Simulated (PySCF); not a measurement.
Computed structure and properties of [Ac(OH)2]+

System: [Ac(OH)2]+ (singlet); start: displaced along the imaginary mode (C2v). Method: PySCF 2.14.0, RKS PBE, Ac Stuttgart RSC 1997 with ECP60, O def2-SVP, H def2-SVP; non-relativistic Hamiltonian with scalar-relativistic core potentials where named; density fitting; no spin-orbit coupling.

Input of the relaxation:

```python
mol = gto.M(atom='''
Ac    -0.01620     0.01544    -0.00114
O      0.10359     0.06078     2.16903
H      0.18073     0.05904     3.14726
O      0.10359    -0.25827    -2.15446
H      0.18073    -0.40358    -3.12183''',
    basis={'Ac': 'Stuttgart RSC 1997', 'O': 'def2-SVP', 'H': 'def2-SVP'},
    ecp={'Ac': 'Stuttgart RSC 1997'},
    charge=1, spin=0)
mf = dft.RKS(mol, xc='PBE')
mf.grids.atom_grid = (50, 194)  # f atoms: unpruned, at least (60, 302)
mf = mf.density_fit()  # fitting sets: Ac AutoAux, O def2-universal-JKFIT, H def2-universal-JKFIT
mf.conv_tol = 1e-08; mf.max_cycle = 55
mf.kernel(dm0)  # dm0: converged density of the start geometry
# quasi-Newton relaxation in Cartesian coordinates to a largest gradient under 0.00045 Eh/bohr, steps kept in the point group
```

Run from Python with OMP_NUM_THREADS=2; the lines above give its settings. Where DIIS fails, smearing, a level shift and second-order steps follow.
It took 2.4 min on 2 threads of Arm Neoverse V1, on a shared host, from the converged density of the start.

Course of the relaxation:

| step | energy above end (eV) | largest force component within the symmetry (eV/Å) |
| --- | --- | --- |
| 0 | 0.3569 | 0.288 |
| 1 | 0.3526 | 0.087 |
| 2 | 0.3489 | 0.129 |
| 3 | 0.3293 | 0.362 |
| 4 | 0.2811 | 0.338 |
| 5 | 0.1935 | 0.234 |
| 6 | 0.1720 | 0.440 |
| 7 | 0.1524 | 0.696 |
| 13 | 0.0117 | 0.124 |
| 14 | 0.0025 | 0.222 |
| 15 | 0.0025 | 0.202 |
| 16 | 0.0001 | 0.040 |
| 17 | 0.0000 | 0.020 |
| 18 | 0.0000 | 0.006 |
(The steps between are left out.)

Relaxed geometry (C2v):

```xyz
5

Ac   -0.7898    0.7529   -0.0556
O     0.0917    0.0415    1.7530
H     0.5794   -0.3718    2.4875
O     0.0917   -0.2163   -1.7401
H     0.5794   -0.7329   -2.4060
```

```csv
contact,Å
Ac1–O2 (OH),2.134
Ac1–O4 (OH),2.134
```

On the finer grid (75, 302):

The HOMO is -11.56 eV, the LUMO is -7.12 eV and the dipole about the centre of mass is 2.61 D. The set of Mulliken populations of Ac1 outside the core potential is s 4.12, p 12.04, d 11.13, f 0.44 and the D3(BJ) dispersion energy (not in the energies) is -0.076 eV.

```csv
atom,Mulliken (e),Löwdin (e),spin (e)
Ac1,1.28,0.97,0.00
O2,-0.37,-0.11,0.00
H3,0.23,0.13,0.00
O4,-0.37,-0.11,0.00
H5,0.23,0.13,0.00
```

A rough frequency check found all modes real, so this is a minimum.

Taking off one OH (charge -1, singlet; the rest: singlet) in vacuum, both parts rigid, costs 16.93 eV; the small basis without counterpoise inflates it. Most of it is the attraction of opposite charges; other ways to part are cheaper, and one spin state was tried for the rest.

Rigid scan of OH along the line from its metal:

```json
{"distance to O2 (Å)": "1.83", "energy (eV)": "1.515"}
{"distance to O2 (Å)": "1.93", "energy (eV)": "0.586"}
{"distance to O2 (Å)": "2.03", "energy (eV)": "0.127"}
{"distance to O2 (Å)": "2.13", "energy (eV)": "0.000"}
{"distance to O2 (Å)": "2.23", "energy (eV)": "0.097"}
{"distance to O2 (Å)": "2.33", "energy (eV)": "0.345"}
{"distance to O2 (Å)": "2.53", "energy (eV)": "1.082"}
{"distance to O2 (Å)": "2.83", "energy (eV)": "2.353"}
{"distance to O2 (Å)": "3.23", "energy (eV)": "3.819"}
{"distance to O2 (Å)": "3.73", "energy (eV)": "4.998"}
```

One start shape was tried, so this needn't be the lowest isomer.
